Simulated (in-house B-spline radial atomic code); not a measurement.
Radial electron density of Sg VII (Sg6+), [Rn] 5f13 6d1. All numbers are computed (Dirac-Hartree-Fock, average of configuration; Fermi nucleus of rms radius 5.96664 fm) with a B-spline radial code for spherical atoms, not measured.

Columns: r (bohr), 4πr²n(r) (electrons per bohr), bar.

```
0.000189    6.219 #
0.000235    8.516 ##
0.000294     11.6 ##
0.000366    15.52 ###
0.000457    20.62 ####
 0.00057    27.09 ######
 0.00071    35.19 #######
0.000886    45.34 #########
 0.00111    57.99 ############
 0.00138    72.58 ###############
 0.00172    89.68 ###################
 0.00214    108.6 #######################
 0.00267    128.8 ###########################
 0.00334    148.8 ###############################
 0.00416    165.8 ##################################
 0.00519    177.7 #####################################
 0.00647      182 ######################################
 0.00807    178.1 #####################################
  0.0101    167.8 ###################################
  0.0126    157.5 #################################
  0.0157    155.4 ################################
  0.0195    166.9 ###################################
  0.0244    190.1 #######################################
  0.0304    209.5 ###########################################
  0.0379      209 ###########################################
  0.0473    188.7 #######################################
   0.059    174.1 ####################################
  0.0736    188.6 #######################################
  0.0917    212.1 ############################################
   0.114    199.8 #########################################
   0.143    156.5 ################################
   0.178    144.8 ##############################
   0.222    162.9 ##################################
   0.277    144.6 ##############################
   0.345    91.17 ###################
   0.431    63.12 #############
   0.537     62.8 #############
    0.67    54.54 ###########
   0.836    37.64 ########
    1.04    24.05 #####
     1.3    13.81 ###
    1.62    6.298 #
    2.02    2.051 
    2.52   0.4571 
    3.15  0.06612 
    3.93 0.005704 
     4.9 0.0002322 
    6.11 3.32e-06
```

On this grid the curve has 4 maxima, near 0.00647, 0.0304, 0.0917, 0.222 bohr.

The 6d5/2 radial function P(r) = rR(r), positive near the nucleus, with its small component Q(r) (sign convention: Q ≈ (P' + κP/r)/2c):

| r (bohr) | P | Q |
| --- | --- | --- |
| 0.00519 | 0.001171 | -0.0001519 |
| 0.00807 | 0.00381 | -0.0004924 |
| 0.0126 | 0.01186 | -0.001528 |
| 0.0195 | 0.03314 | -0.004269 |
| 0.0304 | 0.08223 | -0.01067 |
| 0.0473 | 0.1626 | -0.02177 |
| 0.0736 | 0.215 | -0.0323 |
| 0.114 | 0.08818 | -0.0267 |
| 0.178 | -0.223 | 0.001631 |
| 0.277 | -0.2046 | 0.01869 |
| 0.431 | 0.3213 | 0.0007774 |
| 0.67 | 0.3059 | -0.01182 |
| 1.04 | -0.4905 | -0.001138 |
| 1.62 | -0.8851 | 0.006374 |
| 2.52 | -0.4814 | 0.003913 |
| 3.93 | -0.0759 | 0.0006286 |
| 6.11 | -0.001996 | 1.657e-05 |

Cost: the run behind this took 1.8 s of wall time on one thread (processor not recorded).
